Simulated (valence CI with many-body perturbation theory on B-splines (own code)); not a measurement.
## Md30+: magnetic and hyperfine properties of the levels

Calculated by valence CI with perturbative core correlation (CI+MBPT): three valence electrons over a frozen Dirac-Fock core [Xe] 4f14, radial functions for each j: 9 s, 9 p, 10 d, 8 f, 5 g, 3 h, 1 i, with the one-electron correlation potential Σ1, the two-electron term Σ2, the three-electron term Σ3, Breit, model QED; selected CI, second order for the rest (own B-spline code, finite nucleus).

The last digits are not significant, and no measured levels were compared; by estimate large intervals hold to a few tenths of a per cent, small ones and those within an open d or f shell to about a per cent. Only levels of the ground parity were solved; by the run's estimate the other parity begins above the list, which can be wrong where configurations are misplaced.

A/g_I is the dipole constant over the nuclear g factor μ/I (μ in nuclear magnetons, uniformly magnetised nucleus), B/Q the quadrupole constant per barn. Both hold the static response of the core; the bare values leave it out. Large factors of s and p1/2 electrons are usually good to 5 to 10 %; those of open d and f shells near neutrality can be off by tens of per cent, and small factors of p3/2, d and f electrons come from cancelling terms and can be off by a factor of two or in sign, in half-filled shells by more. B is blank for J = 1/2, where it vanishes, and for nearly pure S terms. Energies count from the lowest level.

Levels are named by their leading jj configuration (3d3/2^4 stands for four electrons in 3d with j = 3/2), which in mixed levels can hold well under half, so a name can repeat and another be missing. Letters in brackets count levels of one name in rising energy.

| Level | E (cm⁻¹) | g | A/g_I (MHz) | A/g_I bare | B/Q (MHz/b) | B/Q bare |
| --- | --- | --- | --- | --- | --- | --- |
| (5d3/2^3) J=3/2 | 0 | 0.733 | 23200 | 21900 | -17100 | -15800 |
| (5d3/2^2 5d5/2) J=5/2 [a] | 147900 | 1.060 | 11500 | 12200 | -9330 | -8740 |
| (5d3/2^2 5d5/2) J=3/2 | 159680 | 1.177 | 8080 | 9670 | -2600 | -2360 |
| (5d3/2^2 5d5/2) J=7/2 | 170640 | 1.043 | 12700 | 13500 | 6500 | 5710 |
| (5d3/2^2 5d5/2) J=9/2 | 171130 | 1.037 | 13200 | 13900 | 17400 | 15500 |
| (5d3/2^2 5d5/2) J=1/2 | 171340 | 1.815 | -16000 | -10700 |  |  |
| (5d3/2^2 5d5/2) J=5/2 [b] | 219840 | 1.238 | 6010 | 7990 | 27600 | 25000 |
| (5d3/2 5d5/2^2) J=7/2 [a] | 315330 | 1.130 | 8510 | 9570 | -3000 | -2840 |
| (5d3/2 5d5/2^2) J=9/2 | 326360 | 1.138 | 9020 | 10300 | 3700 | 3040 |
| (5d3/2 5d5/2^2) J=3/2 [a] | 334770 | 1.116 | 10400 | 11700 | -15800 | -14300 |
| (5d3/2 5d5/2^2) J=1/2 | 340980 | 1.516 | -8140 | -5240 |  |  |
| (5d3/2 5d5/2^2) J=5/2 [a] | 342870 | 1.312 | 747 | 2700 | 18800 | 17100 |
| (5d3/2 5d5/2^2) J=11/2 | 346860 | 1.088 | 10800 | 11700 | 33600 | 30600 |
| (5d3/2 5d5/2^2) J=5/2 [b] | 362710 | 1.090 | 11600 | 12700 | -6890 | -6280 |
| (5d3/2 5d5/2^2) J=7/2 [b] | 363880 | 1.089 | 11200 | 12200 | 7230 | 6800 |
| (5d3/2 5d5/2^2) J=3/2 [b] | 405380 | 0.877 | 20000 | 20000 | 22100 | 20200 |
| (5d5/2^3) J=9/2 | 493300 | 1.170 | 6870 | 8140 | 1930 | 1800 |
| (5d5/2^3) J=3/2 | 519890 | 1.151 | 7350 | 8460 | 1060 | 978 |
| (5d5/2^3) J=5/2 | 542100 | 1.174 | 6860 | 8170 | 1760 | 1650 |

Run time: the calculation behind this took 56 s of wall time on one thread of Intel Xeon 6975P-C (Granite Rapids). The host was shared with other jobs.
